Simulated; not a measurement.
Values are calculated unless marked as measured or tabulated.
Np LIV, configuration [Kr] 4d4. Code: a radial shooting solver on a logarithmic mesh with Libxc functionals. Model: scalar-relativistic Kohn-Sham, PBEsol, spin-polarised, spherical densities, finite nucleus; open shells are filled with parallel spins first (spin-orbit coupling, left out, can overturn this in heavy ions); Fermi nuclear charge, rms radius 5.7436 fm.

Normalised radial functions P(r) = r R(r), r in bohr:

r	3d up	3d down
0.000784	0.0001	0.0001
0.001151	0.0002	0.0002
0.001676	0.0004	0.0004
0.002442	0.0012	0.0012
0.003585	0.0032	0.0032
0.005221	0.0087	0.0087
0.007604	0.0229	0.0229
0.01116	0.0606	0.0606
0.01626	0.1514	0.1514
0.02368	0.3566	0.3565
0.03477	0.7805	0.7803
0.05063	1.4756	1.4752
0.07375	2.3217	2.3211
0.1083	2.8248	2.8251
0.1577	2.3739	2.3752
0.2297	1.2010	1.1999
0.3372	0.2849	0.2836
0.4911	0.0243	0.0241
0.7153	0.0005	0.0005
1.05	0.0000	0.0000
1.529	0.0000	0.0000

3d up: eigenvalue -6417.6 eV, 0 radial nodes, <r> = 0.134 bohr, 90 % of the charge inside 0.207 bohr. 3d down: eigenvalue -6412.1 eV, 0 radial nodes, <r> = 0.134 bohr, 90 % of the charge inside 0.206 bohr.

Timing: the run behind this took 0.18 s on one thread (processor not recorded).
